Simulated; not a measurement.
Neutral moscovium, 115 electrons, occupied as [Rn] 5f14 6d9.75 7s2 7p3.25 (fractional occupations, a model configuration). Calculated with a radial shooting solver on a logarithmic mesh with Libxc functionals: scalar-relativistic Kohn-Sham, LDA (Slater exchange, Perdew-Wang correlation), spin-unpolarised, spherical densities, point nucleus.

Normalised radial functions P(r) = r R(r), r in bohr:

r              5d       7s
0.002559   0.0011   0.0857
0.003524   0.0025   0.0818
0.004853   0.0056   0.0683
0.006683   0.0125   0.0418
0.009203   0.0272   0.0008
0.01267    0.0576  -0.0509
0.01745    0.1168  -0.0995
0.02404    0.2223  -0.1180
0.0331     0.3847  -0.0751
0.04558    0.5777   0.0348
0.06277    0.6896   0.1472
0.08714    0.5084   0.1302
0.12      -0.0849  -0.0653
0.1653    -0.7874  -0.2212
0.2276    -0.8347  -0.0430
0.3134     0.1566   0.2760
0.4316     1.3320   0.1484
0.5944     1.5129  -0.3368
0.8186     0.8440  -0.3558
1.127      0.2481   0.2593
1.552      0.0358   0.7860
2.155      0.0020   0.7585
2.968      0.0000   0.4174
4.087      0.0000   0.1385
5.628      0.0000   0.0255
7.751      0.0000   0.0022
10.67      0.0000   0.0001

5d: eigenvalue -330.33 eV, 2 radial nodes at r = 0.116, 0.302 bohr, <r> = 0.563 bohr, 90 % of the charge inside 0.808 bohr. 7s: eigenvalue -19.671 eV, 6 radial nodes at r = 0.00925, 0.0417, 0.110, 0.237, 0.477, 1.00 bohr, <r> = 2.02 bohr, 90 % of the charge inside 2.91 bohr.

The run behind this needed 0.29 s on one thread (processor not recorded).
